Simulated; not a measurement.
Ligand exchange: AuH + CH6GeO2 → AuOH + CH6GeO

Species: AuH, singlet; CH6GeO2 `C[O][GeH2][OH]`, singlet; AuOH `[OH][Au]`, singlet; CH6GeO `C[O][GeH3]`, singlet. The partners trade H for OH: Au–H and Ge–OH bonds give way to Au–OH and Ge–H.

Shapes, held fixed at every level: PBE0-D4/def2-TZVP. Flexible molecules stand in one conformer, not always the lowest. Programs: an electronic-structure code. The zero-point and thermal change to 298 K, harmonic and unscaled (PBE0-D4/def2-TZVP), is +0.1 kJ/mol.

```
              level                   kind  ΔH(298 K) (kJ/mol)  less CCSD(T)/def2-TZVPP core time (sum over the molecules)
B3LYP-D4/def2-TZVPP          global hybrid              +153.9                    -11.4                               21 s
 PBE0-D4/def2-TZVPP          global hybrid              +158.5                     -6.8                               14 s
  B2PLYP/def2-TZVPP          double hybrid              +157.8                     -7.5                               26 s
   CCSD(T)/def2-SVP  coupled cluster or CI              +164.3                     -1.0                               25 s
      CCSD/def2-SVP  coupled cluster or CI              +168.4                     +3.1                                  –
    CCSD/def2-TZVPP  coupled cluster or CI              +167.8                     +2.5                                  –
 CCSD(T)/def2-TZVPP  coupled cluster or CI              +165.3                      0.0                            3.6 min
```

The highest level, CCSD(T)/def2-TZVPP, gives ΔH(298 K) = +165.3 kJ/mol; the levels span +153.9 to +168.4. The column of differences is taken from that level and isn't an error. No measured value is set beside it here. T1 is large for AuH, AuOH, so single-reference values are less sure there. For atoms past krypton def2 sets carry core potentials with scalar relativity. Relativity is left out for Ge unless named. Correlated rows may include outer-core shells of Au, Ge, which these sets cover unevenly. Core time is wall time times threads, on shared x86 and Arm servers, and rough.

Cost: 24 timed runs behind this (inputs of 2 to 10 atoms) needed 0.76 to 73 s of wall time each (median 2.7 s), on 2 to 4 threads of AMD EPYC 7R13 (where recorded). Among them: PBE0-D4/def2-TZVPP single point (4 runs), 0.97 to 1.7 s each; B3LYP-D4/def2-TZVPP single point (4 runs), 0.76 to 2.9 s each; CCSD(T)/def2-SVP single point (4 runs), 0.76 to 3.7 s each; CCSD(T)/def2-TZVPP single point (4 runs), 1.6 to 37 s each; PBE0-D4/def2-TZVP vibrational analysis (4 runs), 6.5 to 73 s each. This isn't a like-for-like benchmark. Some hosts were shared, and the program was a development build.
